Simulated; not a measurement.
One elementary step

Start structure (CH6GaNS, closed shell), relaxed at PBE0-D4/def2-TZVP:

```
10
angstrom
Ga -0.2344 0.0431 -0.1791
N 1.1488 -0.4280 -1.2551
S -2.1492 0.5176 -1.1835
H -1.6806 0.3056 -2.4239
C -0.0843 0.1497 1.7667
H 1.1026 -0.4698 -2.2581
H 2.0655 -0.6547 -0.9097
H 0.7272 -0.4815 2.1322
H -1.0155 -0.1615 2.2421
H 0.1198 1.1795 2.0685
```

The step: CH₆GaNS ([CH3][Ga]([NH2])[SH]) → CH₃GaS ([CH3][Ga][S]) + NH₃ (still joined by a long Ga–N bond); bonds formed: N2–H4; bonds broken: S3–H4; bonds weakened to dative contacts: Ga1–N2. Computed with an electronic-structure code (basis: def2-TZVPP and def2-QZVPP); correlated methods freeze the cores. Filled d shells of the heavier atoms are correlated. The def2 sets are not built for correlating such inner shells, so the correlated values are less sure here. Extrapolation: Hartree–Fock as exp(−7.88 √X), correlation as X^−2.97. Energies below are by CCSD(T) at an estimated basis limit (MP2 extrapolated from triple and quadruple zeta, plus CCSD(T) − MP2 in triple zeta).

(1) What are the electronic barrier and the energy of the step, from the start structure to the end structure? (An estimate is asked for; the value comes from the calculation.)

No T1 diagnostic of these runs exceeds 0.015.

Answers

(1) The calculation gives: Barrier 1.260 eV; step energy 0.354 eV (uphill); reverse barrier, their difference, 0.906 eV. Barrier and step energy count from the start structure, the reverse barrier from the end structure.

The saddle point: One imaginary mode of 1263i cm⁻¹.
```
  pair  start (Å)  saddle (Å)  end (Å)
 N2–H4       3.15        1.42     1.02
Ga1–N2       1.81        1.98     2.20
 S3–H4       1.34        1.61     2.87
```

Zero-point energy (harmonic, PBE0-D4): ZPE is 1.917 eV at the start and 1.879 eV at the saddle, so the barrier goes from 1.260 to 1.223 eV.

Labels in which every atom is bracketed show which atoms are joined, not bond orders.

For scale, one of the runs: CCSD(T)/def2-TZVPP, 236 basis functions, launched by `dft run in.yaml --threads 4 --pin off --events-out ev --progress --plain --max-ram 9574MiB`. The run took 3.1 min on 4 CPU threads of an Intel Xeon (shared host), with 4.2 GiB of host memory at its peak.
